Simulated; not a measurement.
Results of a calculation; reference values are marked as such.
Orbital eigenvalues (eV) of the hassium ion Hs3+, [Rn] 5f14 6d4 7s1, at several levels of relativity; Dirac values are averaged over j with weights 2j + 1. Spin-unpolarised spherical Kohn-Sham, LDA (Slater exchange, Perdew-Wang correlation), point nucleus unless stated (finite: rms radius 5.9666 fm), a radial shooting solver on a logarithmic mesh with Libxc functionals. A level marked "c x" has the speed of light scaled by that factor and shares open shells by 2j + 1; other Dirac levels either fill j = l - 1/2 first or share by 2j + 1.

4d: non-rel. -1380.4; scalar-rel. -1376.2; scalar-rel., finite nucleus -1376.7; Dirac, 2j+1 shares -1368.6; change of magnitude, last against first (%) -0.86
4f: non-rel. -932.11; scalar-rel. -864.10; scalar-rel., finite nucleus -864.49; Dirac, 2j+1 shares -857.66; change of magnitude, last against first (%) -7.99
5s: non-rel. -460.03; scalar-rel. -674.58; scalar-rel., finite nucleus -670.25; Dirac, 2j+1 shares -669.67; change of magnitude, last against first (%) +45.57
5p: non-rel. -387.56; scalar-rel. -441.19; scalar-rel., finite nucleus -441.39; Dirac, 2j+1 shares -458.90; change of magnitude, last against first (%) +18.41
5d: non-rel. -256.50; scalar-rel. -250.13; scalar-rel., finite nucleus -250.28; Dirac, 2j+1 shares -248.53; change of magnitude, last against first (%) -3.11
6s: non-rel. -94.995; scalar-rel. -137.93; scalar-rel., finite nucleus -136.97; Dirac, 2j+1 shares -136.86; change of magnitude, last against first (%) +44.08
5f: non-rel. -92.181; scalar-rel. -75.045; scalar-rel., finite nucleus -75.139; Dirac, 2j+1 shares -74.188; change of magnitude, last against first (%) -19.52
6p: non-rel. -72.188; scalar-rel. -78.851; scalar-rel., finite nucleus -78.909; Dirac, 2j+1 shares -82.621; change of magnitude, last against first (%) +14.45
6d: non-rel. -37.141; scalar-rel. -34.362; scalar-rel., finite nucleus -34.392; Dirac, 2j+1 shares -34.320; change of magnitude, last against first (%) -7.60
7s: non-rel. -27.114; scalar-rel. -33.963; scalar-rel., finite nucleus -33.814; Dirac, 2j+1 shares -33.883; change of magnitude, last against first (%) +24.96
7p (empty): non-rel. -21.444; scalar-rel. -22.199; scalar-rel., finite nucleus -22.216; Dirac, 2j+1 shares -22.773; change of magnitude, last against first (%) +6.20
6f (empty): non-rel. -11.896; scalar-rel. -10.862; scalar-rel., finite nucleus -10.872; Dirac, 2j+1 shares -10.893; change of magnitude, last against first (%) -8.43

Timing: 4 timed runs behind this needed 0.19 to 0.34 s of wall time each, on one thread (processor not recorded).
